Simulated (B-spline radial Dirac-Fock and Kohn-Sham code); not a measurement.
# X-ray scattering factor of Pa⁷⁷⁺

System: the Pa⁷⁷⁺ ion, configuration [Ne] 3s2 3p2.

Model: configuration-average Dirac-Fock orbitals. Program: a radial atomic solver. f₀ is the Fourier transform of the spherical electron density, S the Waller-Hartree incoherent function, and s = sin θ/λ. The electron scattering factor follows from the Mott-Bethe formula f_e = 0.023934 Å⁻¹·(Z − f₀)/s².

| s (Å⁻¹) | f₀ | S | f_e (Å) |
| --- | --- | --- | --- |
| 0 | 14.000 | 0.000 | – |
| 0.07 | 13.996 | 0.006 | 376.127 |
| 0.08 | 13.994 | 0.008 | 287.977 |
| 0.1 | 13.991 | 0.012 | 184.313 |
| 0.13 | 13.985 | 0.020 | 109.069 |
| 0.16 | 13.978 | 0.030 | 72.010 |
| 0.2 | 13.965 | 0.047 | 46.094 |
| 0.24 | 13.950 | 0.067 | 32.016 |
| 0.3 | 13.922 | 0.105 | 20.498 |
| 0.37 | 13.881 | 0.158 | 13.483 |
| 0.46 | 13.817 | 0.243 | 8.730 |
| 0.57 | 13.721 | 0.369 | 5.693 |
| 0.7 | 13.583 | 0.547 | 3.781 |
| 0.87 | 13.366 | 0.822 | 2.455 |
| 1.08 | 13.046 | 1.217 | 1.600 |
| 1.33 | 12.603 | 1.743 | 1.061 |
| 1.65 | 11.963 | 2.461 | 0.695 |
| 2.04 | 11.120 | 3.336 | 0.459 |
| 2.53 | 10.048 | 4.344 | 0.303 |
| 3.13 | 8.835 | 5.384 | 0.201 |
| 3.87 | 7.592 | 6.413 | 0.133 |
| 4.79 | 6.427 | 7.457 | 0.088 |
| 5.93 | 5.355 | 8.558 | 0.058 |

f₀ starts at the number of electrons, 14, and has fallen to half at s ≈ 4.34 Å⁻¹. The sum of ⟨r²⟩ over the electrons is 0.1189 bohr². For an ion f_e diverges as s goes to zero, because of the net charge.

Values without a named source are computed, but for edge energies of neutral atoms, which are taken from tables.
